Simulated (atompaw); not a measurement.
# Before and after: PAW (atompaw) potential for Am (Z = 95)

Am, PAW, made with atompaw 4.2.0.5 (PBE, scalar-relativistic). Core [Xe] 4f14 5d10, reference 5f6 6s2 6p6 6d1 7s2 7p0. Waves: 6s (bound): rc 2.20 bohr; 7s (bound): rc 2.15 bohr; 6p (bound): rc 2.55 bohr; 7p (bound, empty): rc 2.90 bohr; 6d (bound): rc 2.90 bohr; 6d channel at 0.25 Ry: rc 2.90 bohr; 5f (bound): rc 2.90 bohr; 5f channel at -0.1 Ry: rc 2.90 bohr. Local part: bessel scheme, radius 2.45 bohr. Core correction: smooth core density matched at 2.35 bohr. Augmentation charge: sinc compensation charge, radius 2.55 bohr; PAW radius 2.90 bohr; waves and projectors: custom rrkj vanderbiltortho.

All-electron outer shells of the reference configuration (PBE, scalar-relativistic, ld1.x):

```tsv
shell	level (eV)	outermost node (bohr)	outermost maximum (bohr)
5p	-237.46	0.39	0.67
5d	-115.66	0.41	0.75
6s	-54.03	0.73	1.26
6p	-25.33	0.83	1.50
5f	-5.99	0.41	0.95
7s	-4.45	1.64	3.31
6d	-2.10	1.00	2.27
7p	-1.12	2.09	4.81
```

Change: all radii scaled by about 0.94 (s 2.08, p 2.40, d 2.74, f 2.74 bohr); local potential bessel scheme, radius 2.32 bohr; augmentation sinc compensation charge, radius 2.40 bohr; PAW radius 2.74 bohr; waves and projectors: custom rrkj vanderbiltortho; core correction smooth core density matched at 2.22 bohr.

Cutoffs: the cutoffs (Ry, on a coarse ladder) from which the occupation-weighted sum of valence levels, in a spherical-Bessel basis at the reference potential, stays within 10 and 1 mRy of its value at 400 Ry; they do not see the model core or the augmentation charge, which bear on the density cutoff.

Problem. What does the change do?

Solution. The potential gets harder (18 Ry and 25 Ry → 18 Ry and 30 Ry); neither file shows a bound ghost. A smaller radius makes the pseudo-wave follow the all-electron one further in, where it bends more sharply, so more plane waves are needed.

```tsv
quantity	base	changed
cutoff, loose	18 Ry	18 Ry
cutoff, tight	25 Ry	30 Ry
loose cutoff by channel (10 mRy a level)	s 12 Ry, p 10 Ry, d 8 Ry, f 12 Ry	s 10 Ry, p 10 Ry, d 10 Ry, f 15 Ry
bound ghosts	none	none
lowest overlap eigenvalue by channel	s 0.11, p 0.10, d 0.96, f 0.07	s 0.12, p 0.10, d 0.95, f 0.10
```

 The cutoffs see the waves, projectors and local potential, not the compensation charge or the core.

Run times: two timed runs behind this took 15 s of wall time each, on one thread (processor not recorded).
